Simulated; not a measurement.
Input:
A basis named .json is the Basis Set Exchange file of that set.

Input:
```yaml
crystal:
  periodic: [false, false, false]
  atoms:
    - {symbol: I, position_ang: [-0.00000000, -0.00000000, -1.30342046]}
    - {symbol: I, position_ang: [0.00000000, 0.00000000, 1.30342046]}
basis:
  gaussian:
    orbitals: def2-QZVPP.json
    fitting: {mean_field: def2-universal-jkfit, correlation: def2-QZVPP-RIFIT.json}
total_charge: 1
magnetization: {spin_polarized: true, initial_magnetization: 1}
correlation: {method: mp2, electrons: outside_noble_gas}
```

Task: Predict the final energy.

Result: -593.30036 Eh (RI-MP2/def2-QZVPP). The basis has 164 functions.
